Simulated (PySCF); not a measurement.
Does the answer move with the share of exact exchange?

Species: CH7B2PS.
InChI=1S/CH7B2PS/c1-3(4)5-2/h2,4H2,1H3

Torsions of this conformer, `[BH2:1][S:2][B:3]([CH3:4])[PH2:5]`: B1–S2–B3–C4 -164°, H–P5–B3–S2 48°, H–P5–B3–S2 147°.

PySCF, pcSseg-2 basis, density fitting, gas phase, PBE0-D3(BJ)/def2-SVP geometry. One functional is left out:

```tsv
functional	exact exchange (%)	HOMO energy (eV)	LUMO energy (eV)	dipole moment (D)
B97-D	0	-6.19	-2.83	1.178
BLYP	0	-6.09	-2.86	1.176
BP86	0	-6.34	-3.10	1.229
LDA	0	-6.36	-3.28	1.324
OPBE	0	-6.24	-2.92	1.256
PBE	0	-6.25	-3.05	1.242
B3LYP	20	-7.10	-2.30	1.121
B97-2	21	-7.08	-2.10	1.141
PBE0	25	-7.32	-2.13	1.163
BHandHLYP	50	-8.26	-1.07	1.048
```

Problem. Predict the row of mPW1PW91 (25 % exact exchange) by straight lines through the other rows, and check it.

Solution. 
```csv
property,line,computed,computed − line,"PBE0 (25 %), for comparison"
HOMO energy (eV),-7.27,-7.34,-0.07,-7.32
LUMO energy (eV),-2.05,-2.13,-0.08,-2.13
dipole moment (D),1.137,1.151,+0.014,1.163
```

Problem. Which of these properties follows the share of exact exchange most closely, and which least?

Solution. Most closely the HOMO energy, least the dipole moment; the correlations over the tabulated rows are HOMO energy -0.994, LUMO energy 0.979, dipole moment -0.828. The HOMO energy moves by -0.408 eV for every 10 %. Functionals with the same share still differ in their other parts: at 0 % BLYP and LDA differ by 0.27 eV in it.

Cost: 11 timed runs behind this (inputs of 12 atoms) took 26 to 38 s of wall time each (median 28 s), on one thread of Intel Xeon 6975P-C. Among them: mPW1PW91/pcSseg-2 NMR shielding, 26 s; B97-2/pcSseg-2 NMR shielding, 26 s; BHandHLYP/pcSseg-2 NMR shielding, 27 s; BP86/pcSseg-2 NMR shielding, 33 s; BLYP/pcSseg-2 NMR shielding, 34 s; B97-D/pcSseg-2 NMR shielding, 38 s. This isn't a like-for-like benchmark. The hosts were shared with other jobs, which can slow a run.
